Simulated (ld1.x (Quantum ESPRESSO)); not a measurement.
Pseudopotential generation for iodine (I): ultrasoft, revPBE, fully relativistic.

```
Element                 : I
Generator               : ld1.x (Quantum ESPRESSO) 7.5
Type                    : ultrasoft
Functional              : revPBE
Relativity              : fully relativistic
Frozen core             : [Kr] 4d10
Valence charge          : 7
Reference configuration : 5s2 5p3.5 (charge +1.5)
Partial waves           : 5s (bound): rcut 1.45, rcutus 1.90 bohr; 5s channel at 0.9 Ry: rcut 1.45, rcutus 1.90 bohr; 5p (bound): rcut 1.45, rcutus 1.65 bohr; 5p channel at 0.85 Ry: rcut 1.45, rcutus 1.65 bohr
Local potential         : all-electron potential smoothed inside 1.85 bohr (lloc = -1)
Core correction         : Bessel-smoothed model core inside 1.65 bohr
Augmentation charge     : PSQ, radius 1.30 bohr
```

Open shells are filled in proportion to 2j + 1 (rel_dist='average').

All-electron outer shells of the reference configuration (revPBE, scalar-relativistic, ld1.x):

```tsv
shell	level (eV)	outermost node (bohr)	outermost maximum (bohr)
5s	-30.97	0.88	1.68
5p	-19.77	0.96	1.95
```

(1) Does this generation succeed?

Answers

(1) No. ld1.x (Quantum ESPRESSO) 7.5 stopped with "chargeps: negative rho": the spherical valence density built from the smooth waves and the augmentation charge turned negative at some radius.

The calculation behind this lasted 0.64 s of wall time on one thread (processor not recorded).
